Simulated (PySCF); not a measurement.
Isomers of C7H10O.

All values: PBE0/def2-SVPD (PySCF) at GFN2-xTB geometries, gas phase, one conformer each. Core orbitals are frozen in the response; Δα² is half the sum of the squared differences of the principal polarisabilities.

Question: Rank by mean static polarisability, highest first.
A. `[CH2:1]=[C:2]([CH3:3])[C@@H:4]1[CH:5]=[CH:6][CH2:7][O:8]1` with C1–C2–C4–C5 -110°
B. `[O:1]=[CH:2][C@H:3]1[C@@H:4]2[CH2:5][CH2:6][C@H:7]1[CH2:8]2` with O1–C2–C3–C4 127°
C. `[O:1]=[CH:2][C@@H:3]1[CH2:4][C@@H:5]2[CH2:6][C@@H:7]2[CH2:8]1` with O1–C2–C3–C4 -29°, C2–C3–C4–C5 -98°, C3–C4–C5–C6 49°, C4–C5–C6–C7 -97°, C5–C6–C7–C8 97°

Answer: A (12.53 Å³), B (11.68 Å³), C (11.42 Å³).

Question: Rank by polarisability anisotropy Δα, highest first.
A. `[O:1]=[CH:2][C@@H:3]1[CH2:4][C@@H:5]2[CH2:6][C@@H:7]2[CH2:8]1` with O1–C2–C3–C4 -29°, C2–C3–C4–C5 -98°, C3–C4–C5–C6 49°, C4–C5–C6–C7 -97°, C5–C6–C7–C8 97°
B. `[CH2:1]=[CH:2][C@H:3]1[CH:4]=[CH:5][O:6][CH2:7][CH2:8]1` with C1–C2–C3–C4 121°, C2–C3–C4–C5 137°, C4–C5–O6–C7 10°, C5–O6–C7–C8 -42°, O6–C7–C8–C3 62°
C. `[O:1]=[CH:2][C@H:3]1[C@@H:4]2[CH2:5][CH2:6][C@H:7]1[CH2:8]2` with O1–C2–C3–C4 127°

Answer: B (5.93 Å³), C (3.12 Å³), A (1.05 Å³).

Question: Rank by dipole moment, highest first.
A. `[CH2:1]=[C:2]([CH3:3])[C@@H:4]1[CH:5]=[CH:6][CH2:7][O:8]1` with C1–C2–C4–C5 -110°
B. `[CH2:1]=[CH:2][C@H:3]1[CH:4]=[CH:5][O:6][CH2:7][CH2:8]1` with C1–C2–C3–C4 121°, C2–C3–C4–C5 137°, C4–C5–O6–C7 10°, C5–O6–C7–C8 -42°, O6–C7–C8–C3 62°
C. `[O:1]=[CH:2][C@H:3]1[C@@H:4]2[CH2:5][CH2:6][C@H:7]1[CH2:8]2` with O1–C2–C3–C4 127°
D. `[O:1]=[CH:2][C@@H:3]1[CH2:4][C@@H:5]2[CH2:6][C@@H:7]2[CH2:8]1` with O1–C2–C3–C4 -29°, C2–C3–C4–C5 -98°, C3–C4–C5–C6 49°, C4–C5–C6–C7 -97°, C5–C6–C7–C8 97°

Answer: C (3.51 D), D (2.90 D), A (1.71 D), B (1.03 D).

All values together:

```
                      SMILES  μ (D)  HOMO (eV)  LUMO (eV)  α (Å³)  Δα (Å³)
         C=C(C)[C@@H]1C=CCO1   1.71      -6.94      -0.13   12.53     5.97
  O=C[C@H]1[C@@H]2CC[C@H]1C2   3.51      -7.29      -0.74   11.68     3.12
O=C[C@@H]1C[C@@H]2C[C@@H]2C1   2.90      -7.45      -0.83   11.42     1.05
            C=C[C@H]1C=COCC1   1.03      -6.47       0.14   12.67     5.93
```

Conformers: `[CH2:1]=[C:2]([CH3:3])[C@@H:4]1[CH:5]=[CH:6][CH2:7][O:8]1` with C1–C2–C4–C5 -110°; `[O:1]=[CH:2][C@H:3]1[C@@H:4]2[CH2:5][CH2:6][C@H:7]1[CH2:8]2` with O1–C2–C3–C4 127°; `[O:1]=[CH:2][C@@H:3]1[CH2:4][C@@H:5]2[CH2:6][C@@H:7]2[CH2:8]1` with O1–C2–C3–C4 -29°, C2–C3–C4–C5 -98°, C3–C4–C5–C6 49°, C4–C5–C6–C7 -97°, C5–C6–C7–C8 97°; `[CH2:1]=[CH:2][C@H:3]1[CH:4]=[CH:5][O:6][CH2:7][CH2:8]1` with C1–C2–C3–C4 121°, C2–C3–C4–C5 137°, C4–C5–O6–C7 10°, C5–O6–C7–C8 -42°, O6–C7–C8–C3 62°.

Time and hardware: 4 timed runs behind this (TDDFT PBE0/def2-SVPD; inputs of 18 atoms) took 23 to 88 s of wall time each, on one thread of various AMD EPYC and Arm Neoverse processors. The hosts were shared, so the times are rough.
